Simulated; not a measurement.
All-electron atom: Rn+ in [Hg] 6p5. Method: Dirac Kohn-Sham, relativistic LDA (MacDonald-Vosko exchange, VWN5 correlation), spin-unpolarised, spherical densities, finite nucleus; open shells fill j = l - 1/2 first; Fermi nuclear charge, rms radius 5.6915 fm; computed with a radial shooting solver on a logarithmic mesh with Libxc functionals.

Normalised radial functions P(r) = r R(r) (large component), r in bohr:

r,5d5/2,6s1/2
0.001681,0.0000,0.0641
0.002278,0.0001,0.0762
0.003087,0.0002,0.0882
0.00415,0.0005,0.0980
0.005625,0.0013,0.1034
0.007623,0.0029,0.0994
0.01033,0.0066,0.0805
0.01389,0.0143,0.0427
0.01882,0.0305,-0.0172
0.02551,0.0619,-0.0894
0.03458,0.1175,-0.1473
0.04649,0.2015,-0.1486
0.063,0.3095,-0.0573
0.08539,0.3943,0.1068
0.1157,0.3635,0.2209
0.1556,0.1355,0.1320
0.2109,-0.2648,-0.1497
0.2858,-0.5667,-0.3125
0.3873,-0.4287,-0.0629
0.5207,0.1616,0.3630
0.7057,0.8355,0.4112
0.9564,1.0974,-0.1139
1.296,0.8684,-0.7122
1.743,0.4689,-0.8681
2.362,0.1663,-0.6053
3.201,0.0366,-0.2608
4.338,0.0044,-0.0659
5.832,0.0003,-0.0091
7.904,0.0000,-0.0005

5d5/2: eigenvalue -53.510 eV, 2 radial nodes at r = 0.174, 0.486 bohr, <r> = 1.09 bohr, 90 % of the charge inside 1.62 bohr. 6s1/2: eigenvalue -30.584 eV, 5 radial nodes at r = 0.0174, 0.0706, 0.181, 0.404, 0.908 bohr, <r> = 1.84 bohr, 90 % of the charge inside 2.65 bohr.

Time and hardware: the calculation behind this took 0.18 s of wall time on one thread (processor not recorded).
